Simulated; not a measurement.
Results of a calculation; reference values are marked as such.
Neutral astatine, configuration [Hg] 6p5 (the NIST ground configuration).

Code: a radial shooting solver on a logarithmic mesh with Libxc functionals. Model: scalar-relativistic Kohn-Sham, LDA (Slater exchange, VWN5 correlation), spin-polarised, spherical densities, finite nucleus; open shells are filled with parallel spins first (spin-orbit coupling, left out, can overturn this in heavy ions); Fermi nuclear charge, rms radius 5.5391 fm; hard spherical wall at 3 bohr.

Energy parts (eV):
part                       energy
total                  -621642.70
kinetic                 709945.38
electron-nucleus      -1559685.90
Hartree                 238996.22
exchange-correlation    -10898.41

Orbitals (lengths in bohr, moments of r in powers of bohr; r(max) is where P^2 peaks; r(90%) holds 90 % of the orbital's charge):
[
 {"orbital": "1s up", "occ.": "1", "eigenvalue (eV)": "-95759.83", "r(90%)": "0.0281", "r(max)": "0.009311", "<r>": "0.01530"},
 {"orbital": "1s down", "occ.": "1", "eigenvalue (eV)": "-95759.78", "r(90%)": "0.0281", "r(max)": "0.009311", "<r>": "0.01530"},
 {"orbital": "2s up", "occ.": "1", "eigenvalue (eV)": "-17344.91", "r(90%)": "0.100", "r(max)": "0.05437", "<r>": "0.06435"},
 {"orbital": "2s down", "occ.": "1", "eigenvalue (eV)": "-17344.88", "r(90%)": "0.100", "r(max)": "0.05437", "<r>": "0.06435"},
 {"orbital": "2p up", "occ.": "3", "eigenvalue (eV)": "-14761.38", "r(90%)": "0.0961", "r(max)": "0.04557", "<r>": "0.05884"},
 {"orbital": "2p down", "occ.": "3", "eigenvalue (eV)": "-14761.35", "r(90%)": "0.0961", "r(max)": "0.04557", "<r>": "0.05884"},
 {"orbital": "3s up", "occ.": "1", "eigenvalue (eV)": "-4214.844", "r(90%)": "0.244", "r(max)": "0.1534", "<r>": "0.1661"},
 {"orbital": "3s down", "occ.": "1", "eigenvalue (eV)": "-4214.816", "r(90%)": "0.244", "r(max)": "0.1534", "<r>": "0.1661"},
 {"orbital": "3p up", "occ.": "3", "eigenvalue (eV)": "-3481.545", "r(90%)": "0.252", "r(max)": "0.1543", "<r>": "0.1686"},
 {"orbital": "3p down", "occ.": "3", "eigenvalue (eV)": "-3481.514", "r(90%)": "0.252", "r(max)": "0.1543", "<r>": "0.1686"},
 {"orbital": "3d up", "occ.": "5", "eigenvalue (eV)": "-2764.728", "r(90%)": "0.237", "r(max)": "0.1257", "<r>": "0.1529"},
 {"orbital": "3d down", "occ.": "5", "eigenvalue (eV)": "-2764.699", "r(90%)": "0.237", "r(max)": "0.1257", "<r>": "0.1529"},
 {"orbital": "4s up", "occ.": "1", "eigenvalue (eV)": "-975.0018", "r(90%)": "0.521", "r(max)": "0.3436", "<r>": "0.3637"},
 {"orbital": "4s down", "occ.": "1", "eigenvalue (eV)": "-974.9561", "r(90%)": "0.521", "r(max)": "0.3436", "<r>": "0.3636"},
 {"orbital": "4p up", "occ.": "3", "eigenvalue (eV)": "-734.7236", "r(90%)": "0.563", "r(max)": "0.3638", "<r>": "0.3888"},
 {"orbital": "4p down", "occ.": "3", "eigenvalue (eV)": "-734.6743", "r(90%)": "0.563", "r(max)": "0.3638", "<r>": "0.3888"},
 {"orbital": "4d up", "occ.": "5", "eigenvalue (eV)": "-466.5440", "r(90%)": "0.604", "r(max)": "0.3686", "<r>": "0.4068"},
 {"orbital": "4d down", "occ.": "5", "eigenvalue (eV)": "-466.4898", "r(90%)": "0.604", "r(max)": "0.3686", "<r>": "0.4068"},
 {"orbital": "4f up", "occ.": "7", "eigenvalue (eV)": "-172.9357", "r(90%)": "0.659", "r(max)": "0.3272", "<r>": "0.4184"},
 {"orbital": "4f down", "occ.": "7", "eigenvalue (eV)": "-172.8768", "r(90%)": "0.659", "r(max)": "0.3272", "<r>": "0.4184"},
 {"orbital": "5s up", "occ.": "1", "eigenvalue (eV)": "-165.8911", "r(90%)": "1.12", "r(max)": "0.7365", "<r>": "0.7908"},
 {"orbital": "5s down", "occ.": "1", "eigenvalue (eV)": "-165.7679", "r(90%)": "1.12", "r(max)": "0.7365", "<r>": "0.7907"},
 {"orbital": "5p up", "occ.": "3", "eigenvalue (eV)": "-96.7781", "r(90%)": "1.30", "r(max)": "0.8211", "<r>": "0.9012"},
 {"orbital": "5p down", "occ.": "3", "eigenvalue (eV)": "-96.6432", "r(90%)": "1.30", "r(max)": "0.8211", "<r>": "0.9008"},
 {"orbital": "5d up", "occ.": "5", "eigenvalue (eV)": "-20.8410", "r(90%)": "1.70", "r(max)": "0.9743", "<r>": "1.139"},
 {"orbital": "5d down", "occ.": "5", "eigenvalue (eV)": "-20.6027", "r(90%)": "1.70", "r(max)": "0.9738", "<r>": "1.136"},
 {"orbital": "5f up", "occ.": "0", "eigenvalue (eV)": "38.8142", "r(90%)": "2.33", "r(max)": "1.689", "<r>": "1.672"},
 {"orbital": "5f down", "occ.": "0", "eigenvalue (eV)": "39.3769", "r(90%)": "2.33", "r(max)": "1.678", "<r>": "1.668"},
 {"orbital": "6s up", "occ.": "1", "eigenvalue (eV)": "-0.9709", "r(90%)": "2.31", "r(max)": "1.690", "<r>": "1.705"},
 {"orbital": "6s down", "occ.": "1", "eigenvalue (eV)": "-0.3380", "r(90%)": "2.30", "r(max)": "1.687", "<r>": "1.702"},
 {"orbital": "6p up", "occ.": "3", "eigenvalue (eV)": "17.6474", "r(90%)": "2.42", "r(max)": "1.903", "<r>": "1.823"},
 {"orbital": "6p down", "occ.": "2", "eigenvalue (eV)": "18.3347", "r(90%)": "2.42", "r(max)": "1.901", "<r>": "1.822"},
 {"orbital": "6d up", "occ.": "0", "eigenvalue (eV)": "46.4064", "r(90%)": "2.51", "r(max)": "2.129", "<r>": "1.864"},
 {"orbital": "6d down", "occ.": "0", "eigenvalue (eV)": "47.0463", "r(90%)": "2.51", "r(max)": "2.129", "<r>": "1.866"},
 {"orbital": "7s up", "occ.": "0", "eigenvalue (eV)": "77.9834", "r(90%)": "2.60", "r(max)": "2.380", "<r>": "1.835"},
 {"orbital": "7s down", "occ.": "0", "eigenvalue (eV)": "78.4605", "r(90%)": "2.60", "r(max)": "2.380", "<r>": "1.836"}
]

The highest occupied level is 6p down at 18.335 eV. The electron density at the nucleus is 3.791e+06 e/bohr^3 (large components only).

Timing: the run behind this took 0.34 s of wall time on one thread (processor not recorded).
